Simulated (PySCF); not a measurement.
# Structure from NMR data

Molecular formula: C₅H₃F₆P. Simulated spectra:

1H NMR (400 MHz, computed): δ 7.12 (m, 1H), 6.54 (m, 1H), 6.24 (m, 1H).

13C{1H} NMR (computed): δ 198.1 (C), 140.8 (CH), 138.3 (C), 134.6 (CH2), 130.0 (C).

[PySCF 2.14: geometry: GFN2-xTB; GIAO PBE0/pcSseg-1 shieldings; one conformer; gas phase; non-relativistic Hamiltonian; averaged over atoms made equivalent by symmetry, fast rotation or ring inversion]

Chemical shifts δ = σref − σ; 1H, 13C against TMS, all at this level.

Which of these isomers gave the spectra?
A. CP(C(F)=C(F)F)C(F)=C(F)F
B. C=CP=C(C(F)(F)F)C(F)(F)F
C. C=C/C(=P/C(F)(F)F)C(F)(F)F

## Answers

C. 

5 carbon signals for 5 carbons: no two carbons are equivalent. Carbon types of the structure: 3 × C, 1 × CH, 1 × CH2, which accounts for all hydrogens. δC 198.1: carbon double-bonded to a heavier main-group atom. δC 140.8: alkene CH; the olefinic region. δC 138.3, 130.0: CF3 carbon; 3 electronegative neighbours deshield it. δC 134.6: terminal =CH2 carbon; the olefinic region. δH 7.12: hydrogen on an alkene CH; olefinic region.

The others: CP(C(F)=C(F)F)C(F)=C(F)F would give 3 carbon signals, not 5; C=CP=C(C(F)(F)F)C(F)(F)F has carbons computed at 175.6, 152.9, 152.9, 132.3, 130.2.

Splittings by 19F and 31P in the carbon and heteronuclear signals aren't shown, as no couplings were computed. Shifts are as computed. Against solution values, carbons near 30 ppm lie about +3 ppm off and those near 130 ppm about +5 ppm. Of 1211 compounds with measured shifts, 218 miss one by over three times the rms of a fit or turn the order of signals round; such compounds aren't used in these exercises. No couplings were computed; multiplicities are counted from neighbouring protons, with m where these are inequivalent, close in shift, in a saturated or five-membered ring or joined by F or P, and br s for small geminal =CH2 splittings.

Run times: 3 timed runs behind this (PBE0/pcSseg-1 NMR shielding; inputs of 15 atoms) took 48 s to 2.1 min of wall time each, on one thread of AMD EPYC 7R43 or Arm Neoverse V1 (where recorded). Some hosts were shared, so the times are rough.
